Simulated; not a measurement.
Task: These are the eigenvalues of the occupied orbitals of an atom or ion with whole-number occupations (eV). Calculated with a radial shooting solver on a logarithmic mesh with Libxc functionals: Dirac Kohn-Sham, relativistic LDA (MacDonald-Vosko exchange, VWN5 correlation), spin-unpolarised, spherical densities, finite nucleus; Fermi nuclear charge, rms radius of each element as measured or else 0.836 A^(1/3) + 0.57 fm.

orbital  eigenvalue
1s1/2     -172256.1
2s1/2     -34651.93
2p1/2     -33698.90
2p3/2     -25037.28
3s1/2     -9428.476
3p1/2     -8972.857
3p3/2     -6892.458
3d3/2     -6184.313
3d5/2     -5809.542
4s1/2     -2858.685
4p1/2     -2639.449
4p3/2     -2053.340
4d3/2     -1711.793
4d5/2     -1612.642
4f5/2     -1161.603
4f7/2     -1132.662
5s1/2     -938.9184
5p1/2     -842.4600
5p3/2     -674.3776
5d3/2     -532.0313
5d5/2     -506.4963
6s1/2     -372.5492
5f5/2     -336.1464
6p1/2     -334.7906
5f7/2     -330.3873
6p3/2     -288.3224

Which element is it, and in what charge state? The configuration may be excited. Open shells, if any, fill j = l - 1/2 first.

Result: Z = 108, hassium, charge +15: Hs15+ in [Rn] 5f7. The list shows which subshells hold electrons but not how many an open one holds; the 1s level, -6330.3 hartree, gives Z - s = 112.5 by -(Z - s)^2/2, which with screening and relativity narrows Z to a few neighbours, and the depths of the outer levels then fix element, charge and occupations together.

Timing: the run behind this took 0.21 s of wall time on one thread (processor not recorded).
